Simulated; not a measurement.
Saddle point of CH$_{5}$ClO$_{2}$Si, closed shell (CH₅ClO₂Si ([CH3][O][SiH]([OH])[Cl]) → SiHClO ([O][SiH][Cl]) + CH₄O ([CH3][OH]) (still joined by a long Si–O bond); bonds formed: O2–H5; bonds broken: O4–H5; bonds weakened to dative contacts: Si1–O2), PBE0-D4/def2-TZVP structure:

```csv
atom,x (Å),y (Å),z (Å)
Si1,-0.4978,1.3942,0.2217
O2,0.4884,-0.1067,0.4989
C3,0.3283,-1.3888,-0.1200
O4,0.8091,2.0419,-0.3209
H5,1.1594,0.6138,0.0247
H6,-1.1254,1.7413,1.5071
Cl7,-2.0220,0.8316,-1.0243
H8,0.2480,-1.2856,-1.2028
H9,-0.5793,-1.8430,0.2736
H10,1.1914,-1.9988,0.1421
```

Energies are electronic, without zero-point energy. Barriers and step energies count from the start structure reached by relaxing down the imaginary mode; all methods use the PBE0-D4 structures, on which another method's saddle can fall below an end. Program: an electronic-structure code. Basis: def2-TZVPP, with def2-QZVPP for the basis limit. Cores are frozen in the correlated methods. B3LYP uses VWN-RPA correlation. Extrapolation: Hartree–Fock as exp(−7.88 √X), correlation as X^−2.97.

```
      method  barrier (kcal/mol)  step energy (kcal/mol)
       SPW92                   ?                   42.97
      PBE-D4               43.84                   42.04
     BLYP-D4               45.72                   41.78
   r2SCAN-D4               48.06                   45.55
      B97M-V               51.08                   46.29
     PBE0-D4               49.07                   46.30
    B3LYP-D4               49.79                   45.43
  r2SCAN0-D4               51.57                   48.35
    BHLYP-D4                   ?                   49.79
CAM-B3LYP-D4               50.91                   47.03
     wB97X-V               50.87                   47.06
     wB97M-V               50.07                   46.16
      B2PLYP               49.77                   45.67
    PBE-QIDH                   ?                   47.93
  RPA on PBE               49.22                   45.37
          HF               64.00                   54.60
         MP2               49.01                   45.76
        CCSD               53.05                   48.16
     CCSD(T)               50.46                   46.51
```

Task: Fill in the withheld barriers. (An estimate is asked for; the value comes from the calculation.)

Result: By the calculation: BHLYP-D4 55.47; PBE-QIDH 51.15; SPW92 41.33 kcal/mol. Each is the energy of the saddle less that of the start structure, by the same method.

For comparison, the barrier by CCSD(T) at an estimated basis limit (MP2 extrapolated from triple and quadruple zeta, plus CCSD(T) − MP2 in triple zeta) is 50.56 kcal/mol.

No T1 diagnostic of these runs exceeds 0.014.

Labels in which every atom is bracketed show which atoms are joined, not bond orders.

For scale, one of the runs: CCSD(T)/def2-TZVPP, 247 basis functions, launched by `dft run in.yaml --threads 4 --pin off --events-out ev --progress --plain --max-ram 9574MiB`. Hardware: 4 CPU threads of an AMD EPYC, shared host. Wall time 4.7 min; peak host memory 5.1 GiB.
